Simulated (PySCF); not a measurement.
**Identify the compound**

Molecular formula: C8H12. Simulated spectra:

1H NMR (400 MHz, computed): δ 6.35 (m, 1H), 6.07 (m, 1H), 5.70 (m, 1H), 5.34 (m, 1H), 5.26 (m, 1H), 2.64 (m, 1H), 1.97 (m, 2H), 1.80 (m, 1H), 1.77 (m, 2H), 1.59 (m, 1H).

13C{1H} NMR (computed): δ 148.5 (CH), 145.6 (CH), 137.4 (CH), 123.4 (CH2), 42.4 (CH), 31.7 (CH2), 20.1 (CH2).

- coordinates at the PBE0-D3(BJ)/def2-SVP level
- shieldings: GIAO PBE0/pcSseg-1
- run in PySCF
- no solvent, one conformer, non-relativistic, equivalent nuclei averaged

δ = σ(ref) − σ, references computed at the same level: 1H (σ = 31.27 ppm) and 13C (σ = 184.41 ppm) vs TMS.

Question: Choose the structure that fits.
A. CC1=C[C@@H]2CC[C@H]1C2
B. C=C/C=C\C(=C)CC
C. C=C/C=C/C1CCC1
D. CCC1=CCC=CC1

Answer: C. 

1. Rings plus π bonds: 3 (1 ring in the answer).
2. 7 carbon signals for 8 carbons: some carbons are equivalent by symmetry or fast rotation.
3. Carbon types of the structure: 4 × CH, 4 × CH2, which accounts for all hydrogens.
4. δC 148.5, 145.6, 137.4: alkene CH; an sp2 carbon of a C=C bond.
5. δC 123.4: terminal =CH2 carbon; the olefinic region.
6. δC 42.4: allylic sp3 CH; aliphatic region, no heteroatom directly attached.
7. δC 31.7, 20.1: sp3 CH2 in a ring; a saturated carbon with 2 carbon neighbours and no heteroatom attached.
8. δH 6.35, 6.07, 5.70: hydrogen on an alkene CH; attached to an sp2 carbon and in the plane of the double bond.

The others: CCC1=CCC=CC1 would give 8 carbon signals, not 7; C=C/C=C\C(=C)CC would give 8 carbon signals, not 7; CC1=C[C@@H]2CC[C@H]1C2 would give 8 carbon signals, not 7.

Shifts are as computed. Against solution values, carbons near 30 ppm lie about +2 ppm off and those near 130 ppm about +5 ppm. Of 1211 compounds with measured shifts, 218 miss one by over three times the rms of a fit or turn the order of signals round; such compounds aren't used in these exercises. No couplings were computed; multiplicities are counted from neighbouring protons, with m where these are inequivalent, close in shift, in a saturated or five-membered ring or joined by F or P, and br s for small geminal =CH2 splittings.

Timing: 4 timed runs behind this (PBE0/pcSseg-1 NMR shielding; inputs of 20 atoms) took 41 to 47 s of wall time each, on one thread (processor not recorded).
